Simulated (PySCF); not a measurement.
Isomers of C5H4F4O.

All values: PBE0/pcSseg-1 (PySCF) at GFN2-xTB geometries, gas phase, one conformer each.

Question: Rank by the lowest IAO charge on any atom, lowest value first.
A. `[CH3:1]/[CH:2]=[C:3](/[C:4](=[O:5])[F:6])[C:7]([F:8])([F:9])[F:10]` with C2–C3–C4–O5 180°
B. `FC1=C(C(F)(F)F)COC1`
C. `[F:1][C@@H:2]1[CH2:3][C@:4]2([F:5])[O:6][C@:7]2([F:8])[C@@H:9]1[F:10]` with F1–C2–C3–C4 -95°, C2–C3–C4–F5 -162°, C3–C4–O6–C7 -99°, C4–O6–C7–F8 -114°
D. `FC(F)(F)[C@]1(F)C=COC1`

Answer: A (-0.439 e), B (-0.394 e), C (-0.361 e), D (-0.321 e).

Question: Rank by the lowest Hirshfeld charge on any atom, lowest value first.
A. `[CH3:1]/[CH:2]=[C:3](/[C:4](=[O:5])[F:6])[C:7]([F:8])([F:9])[F:10]` with C2–C3–C4–O5 180°
B. `FC1=C(C(F)(F)F)COC1`
C. `FC1=COC[C@@H]1C(F)(F)F`

Answer: A (-0.216 e), B (-0.146 e), C (-0.122 e).

Question: Rank by LUMO energy, lowest first.
A. `FC1=COC[C@@H]1C(F)(F)F`
B. `[O:1]=[C:2]([F:3])[C@@H:4]1[CH2:5][C@H:6]1[C:7]([F:8])([F:9])[F:10]` with O1–C2–C4–C5 37°
C. `[CH3:1]/[CH:2]=[C:3](/[C:4](=[O:5])[F:6])[C:7]([F:8])([F:9])[F:10]` with C2–C3–C4–O5 180°
D. `FC(F)(F)[C@]1(F)C=COC1`
E. `[CH2:1]=[C:2]([O:3]/[CH:4]=[CH:5]\[F:6])[C:7]([F:8])([F:9])[F:10]` with C1–C2–O3–C4 32°, C2–O3–C4–C5 29°
F. `[F:1][C@@H:2]1[CH2:3][C@:4]2([F:5])[O:6][C@:7]2([F:8])[C@@H:9]1[F:10]` with F1–C2–C3–C4 -95°, C2–C3–C4–F5 -162°, C3–C4–O6–C7 -99°, C4–O6–C7–F8 -114°

Answer: C (-2.42 eV), B (-0.97 eV), E (-0.60 eV), D (-0.29 eV), A (0.26 eV), F (0.76 eV).

All values together:

```csv
SMILES,μ (D),HOMO (eV),LUMO (eV),lowest IAO charge (e),highest IAO charge (e),lowest Hirshfeld charge (e),highest Hirshfeld charge (e)
FC1=C(C(F)(F)F)COC1,1.80,-7.59,-0.59,-0.394 (O),+0.809 (C),-0.146 (O),+0.258 (C)
F[C@@H]1C[C@]2(F)O[C@]2(F)[C@@H]1F,4.05,-8.48,0.76,-0.361 (O),+0.450 (C),-0.138 (O),+0.138 (C)
FC1=COC[C@@H]1C(F)(F)F,2.14,-6.70,0.26,-0.336 (O),+0.805 (C),-0.122 (O),+0.256 (C)
FC(F)(F)[C@]1(F)C=COC1,1.97,-7.39,-0.29,-0.321 (O),+0.793 (C),-0.120 (C),+0.247 (C)
O=C(F)[C@@H]1C[C@H]1C(F)(F)F,1.95,-9.44,-0.97,-0.396 (O),+0.811 (C),-0.222 (O),+0.265 (C)
O=C(F)C1(C(F)(F)F)CC1,3.05,-9.52,-0.96,-0.393 (O),+0.809 (C),-0.216 (O),+0.256 (C)
C=C(O/C=C\F)C(F)(F)F,3.37,-7.23,-0.60,-0.347 (C),+0.802 (C),-0.119 (C),+0.253 (C)
C/C=C(/C(=O)F)C(F)(F)F,4.80,-9.07,-2.42,-0.439 (C),+0.806 (C),-0.216 (O),+0.259 (C)
```

Conformers: `[F:1][C@@H:2]1[CH2:3][C@:4]2([F:5])[O:6][C@:7]2([F:8])[C@@H:9]1[F:10]` with F1–C2–C3–C4 -95°, C2–C3–C4–F5 -162°, C3–C4–O6–C7 -99°, C4–O6–C7–F8 -114°; `[O:1]=[C:2]([F:3])[C@@H:4]1[CH2:5][C@H:6]1[C:7]([F:8])([F:9])[F:10]` with O1–C2–C4–C5 37°; `[O:1]=[C:2]([F:3])[C:4]1([C:5]([F:6])([F:7])[F:8])[CH2:9][CH2:10]1` with O1–C2–C4–C5 180°; `[CH2:1]=[C:2]([O:3]/[CH:4]=[CH:5]\[F:6])[C:7]([F:8])([F:9])[F:10]` with C1–C2–O3–C4 32°, C2–O3–C4–C5 29°; `[CH3:1]/[CH:2]=[C:3](/[C:4](=[O:5])[F:6])[C:7]([F:8])([F:9])[F:10]` with C2–C3–C4–O5 180°.

Run times: 8 timed runs behind this (PBE0/pcSseg-1 NMR shielding; inputs of 14 atoms) took 22 to 76 s of wall time each (median 32 s), on one thread of various Arm Neoverse and Intel Xeon processors (where recorded). Some hosts were shared with other jobs, which can slow a run.
